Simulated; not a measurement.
A nudged elastic band was laid between two geometries of CH4FMgN (8 atoms, charge 0, multiplicity 1).

The calculation used RKS B3LYP-D4/cc-pVDZ.

```yaml
movable_images: 5
climbing_image: yes
spring: 5.0 eV/Å²
optimiser: quadratic models (default)
start_path: through a guess of the saddle point
force_threshold: 0.03 eV/Å
iteration_limit: 60
end_points: relaxed
```

Initial state:

```xyz
8
Properties=species:S:1:pos:R:3
C -0.228 1.085 0.263
N -0.332 -0.369 0.282
Mg 0.644 -1.676 -0.671
F 1.542 -2.910 -1.549
H -1.161 1.589 -0.067
H 0.038 1.521 1.248
H 0.561 1.408 -0.440
H -1.064 -0.649 0.934
```

Final state:

```xyz
8
Properties=species:S:1:pos:R:3
C -0.295 1.076 0.228
N 0.033 -0.323 0.471
Mg 0.504 -1.695 -0.740
F 0.944 -2.982 -1.858
H -0.240 1.305 -0.852
H -1.322 1.350 0.550
H 0.396 1.785 0.730
H -0.021 -0.516 1.471
```

**Question.** Which bonds break or form, and what moves?

**Answer.** No bond is made or broken. The dihedral H6–C1–N2–Mg3 goes from -119 to 119°. The two ends are copies of one structure, up to a mirror image or an exchange of like atoms.

**Question.** What energy profile does the band end with?

**Answer.** The forces met the threshold. The highest image is number 4 of 0 to 6, 0.075 eV above the ends, which have the same energy within 2 meV. A vibrational analysis at the climbing image gives one clearly imaginary mode, 268i cm⁻¹: a first-order saddle point.

| image | path coordinate (Å) | energy (eV) | dihedral H6–C1–N2–Mg3 (°) |
| --- | --- | --- | --- |
| 0 | 0.00 | 0.000 | -119 |
| 1 | 0.37 | 0.008 | -137 |
| 2 | 0.74 | 0.029 | -154 |
| 3 | 1.11 | 0.059 | -169 |
| 4 | 1.49 | 0.075 | -180 |
| 5 | 2.22 | 0.029 | 154 |
| 6 | 2.96 | 0.000 | 119 |

**Question.** What is the geometry of the highest image?

**Answer.** 
```xyz
8
Properties=species:S:1:pos:R:3
C -0.299 1.088 0.223
N -0.143 -0.358 0.384
Mg 0.657 -1.675 -0.714
F 1.390 -2.930 -1.708
H -0.886 1.366 -0.676
H -0.827 1.537 1.082
H 0.669 1.625 0.145
H -0.560 -0.653 1.264
```

**Question.** What are the harmonic wavenumbers there?

**Answer.** 268i, 93, 134, 211, 250, 512, 824, 1074, 1118, 1124, 1355, 1449, 1462, 1491, 2953, 2978, 3054, 3538 cm⁻¹.

The run took 4.2 min on 1 thread of Arm Neoverse V1, on a shared host, peak memory 0.15 GiB.
